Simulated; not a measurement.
Consider the substitution at a C–Si bond: `C[SiH2]CC=S` + `C[SeH]` → `C[Se]CC=S` + `C[SiH3]`.

Program: an electronic-structure code. Geometries: PBE0-D4/def2-TZVP. ΔE: electronic, gas phase. CCSD(T)/CBS adds triple-zeta CCSD(T) − MP2 to the extrapolated MP2 energy (def2 sets, frozen cores). This one scheme is used for every species. For Se outer-core shells are correlated without core-valence functions, which leaves a few kJ/mol of doubt a bond. Scalar relativity is left out up to krypton. One conformer a species, not always the lowest.

`C[SiH2]CC=S`:

Cartesian coordinates in Å:
```
C 0.659 1.151 -1.233
Si 0.736 0.556 0.535
C -0.105 -1.144 0.736
C -1.469 -1.082 0.198
S -2.817 -0.764 1.030
H -0.376 1.295 -1.552
H 1.178 2.107 -1.335
H 1.133 0.438 -1.912
H 0.046 1.508 1.443
H 2.150 0.398 0.974
H 0.511 -1.868 0.193
H -0.103 -1.369 1.805
H -1.542 -1.226 -0.884
```

`C[SeH]`:

Cartesian coordinates in Å:
```
C 0.466 -0.195 0.208
Se -0.749 1.201 -0.403
H 0.032 -0.740 1.043
H 1.367 0.317 0.541
H 0.716 -0.869 -0.609
H -1.833 0.285 -0.780
```

`C[Se]CC=S`:

```xyz
11

C    -1.174    0.675   -1.130
Se   -1.351   -0.715    0.205
C     0.272   -0.305    1.240
C     1.390   -0.723    0.380
S     2.341    0.276   -0.463
H    -0.200    0.607   -1.615
H    -1.962    0.494   -1.861
H    -1.306    1.656   -0.677
H     0.182   -0.917    2.140
H     0.290    0.755    1.487
H     1.519   -1.804    0.295
```

`C[SiH3]`:

Cartesian coordinates in Å:
```
C -0.653 -0.721 -0.167
Si 0.585 0.645 0.149
H -1.524 -0.614 0.484
H -0.207 -1.700 0.022
H -0.999 -0.699 -1.203
H -0.026 1.978 -0.106
H 1.769 0.498 -0.740
H 1.056 0.612 1.561
```

```json
{"species": "`C[SiH2]CC=S`", "SCS-MP2/def2-TZVPP energy (Eh)": "-805.59836"}
{"species": "`C[SeH]`", "SCS-MP2/def2-TZVPP energy (Eh)": "-2440.50191"}
{"species": "`C[Se]CC=S`", "SCS-MP2/def2-TZVPP energy (Eh)": "-2915.43442"}
{"species": "`C[SiH3]`", "SCS-MP2/def2-TZVPP energy (Eh)": "-330.65577"}
```

**Question.** Work out ΔE.

**Answer.** ΔE = (-2915.43442) + (-330.65577) − (-805.59836) − (-2440.50191) = 0.01008 Eh = +26.5 kJ/mol. CCSD(T)/CBS gives +29.4 kJ/mol.

Largest T1 diagnostic among the species: 0.015.

From PBE to PBE0 (25 % exact exchange), in def2-TZVPP and without D4, ΔE moves by +5.1 kJ/mol. In def2-TZVPP, CCSD(T) changes the Hartree–Fock value by −10.7 kJ/mol (the triples alone add −3.2 kJ/mol) and MP2 changes it by −14.5 kJ/mol.

Wall times of runs on species here (6 to 13 atoms): PBE0-D4/def2-TZVPP single point (4 runs), 0.7 to 4.8 s each; PBE0-D4/def2-TZVP relaxation (4 runs), 2.9 to 55 s each; PBE0-D4/def2-TZVP vibrational analysis (3 runs), 18 s to 3.1 min each; CCSD(T)/def2-TZVPP single point (4 runs), 3.9 s to 5.9 min each. They ran on 2 to 4 threads of Arm Neoverse V1 or Arm Neoverse V2 (where recorded). Some hosts were shared with other jobs. The program was a development build.
